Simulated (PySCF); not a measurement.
C3H7B. Atoms are numbered in the order given.

```xyz
11

B      0.8478     0.2466     1.7487
C      0.0744    -0.5062     0.6291
C     -0.5075     0.2954    -0.4874
C     -0.3452     0.0394    -1.7865
H     -0.7523    -0.8905     1.2822
H      0.5853    -1.4153     0.2736
H     -1.0895     1.1775    -0.1909
H      0.2324    -0.8244    -2.1323
H     -0.7796     0.6860    -2.5531
H      1.5878    -0.3607     2.4889
H      0.6471     1.4225     1.9575
```

Geometry optimised at PBE0-D3(BJ)/def2-SVP. The structure was generated by enumeration, and PubChem lists no compound with its InChIKey, so it may never have been made. The values are those of a single conformer.

All values below come from ωB97X/def2-TZVP (PySCF).

ESP charges are fitted to the potential on shells at 1.4 to 2.0 van der Waals radii. Atomic charges (e):

```json
[
 {"atom": "B1", "IAO": "0.10", "ESP fit": "0.34", "Löwdin": "-0.20", "Mulliken": "0.01", "meta-Löwdin": "0.05"},
 {"atom": "C2", "IAO": "-0.41", "ESP fit": "-0.14", "Löwdin": "-0.25", "Mulliken": "-0.24", "meta-Löwdin": "-0.31"},
 {"atom": "C3", "IAO": "-0.11", "ESP fit": "-0.01", "Löwdin": "-0.19", "Mulliken": "-0.11", "meta-Löwdin": "-0.08"},
 {"atom": "C4", "IAO": "-0.33", "ESP fit": "-0.61", "Löwdin": "-0.23", "Mulliken": "-0.31", "meta-Löwdin": "-0.28"},
 {"atom": "H5", "IAO": "0.18", "ESP fit": "0.07", "Löwdin": "0.20", "Mulliken": "0.13", "meta-Löwdin": "0.15"},
 {"atom": "H6", "IAO": "0.15", "ESP fit": "0.07", "Löwdin": "0.16", "Mulliken": "0.13", "meta-Löwdin": "0.12"},
 {"atom": "H7", "IAO": "0.14", "ESP fit": "0.10", "Löwdin": "0.15", "Mulliken": "0.13", "meta-Löwdin": "0.11"},
 {"atom": "H8", "IAO": "0.14", "ESP fit": "0.23", "Löwdin": "0.12", "Mulliken": "0.12", "meta-Löwdin": "0.11"},
 {"atom": "H9", "IAO": "0.15", "ESP fit": "0.22", "Löwdin": "0.12", "Mulliken": "0.13", "meta-Löwdin": "0.12"},
 {"atom": "H10", "IAO": "0.00", "ESP fit": "-0.15", "Löwdin": "0.05", "Mulliken": "0.00", "meta-Löwdin": "0.01"},
 {"atom": "H11", "IAO": "0.00", "ESP fit": "-0.13", "Löwdin": "0.05", "Mulliken": "0.00", "meta-Löwdin": "0.00"}
]
```

**Question.** Give the Mayer and Wiberg (Löwdin basis) orders of the bonds. (An estimate is asked for; the answer gives what the named calculation found.)

**Answer.** 
```json
[
 {"bond": "B1–C2", "Mayer": "1.05", "Wiberg": "1.36"},
 {"bond": "C2–C3", "Mayer": "0.97", "Wiberg": "1.23"},
 {"bond": "C3–C4", "Mayer": "1.94", "Wiberg": "2.18"},
 {"bond": "C2–H5", "Mayer": "0.89", "Wiberg": "0.73"},
 {"bond": "C2–H6", "Mayer": "0.97", "Wiberg": "0.80"},
 {"bond": "C3–H7", "Mayer": "0.95", "Wiberg": "0.82"},
 {"bond": "C4–H8", "Mayer": "0.98", "Wiberg": "0.89"},
 {"bond": "C4–H9", "Mayer": "0.98", "Wiberg": "0.90"},
 {"bond": "B1–H10", "Mayer": "0.99", "Wiberg": "0.93"},
 {"bond": "B1–H11", "Mayer": "1.00", "Wiberg": "0.92"}
]
```
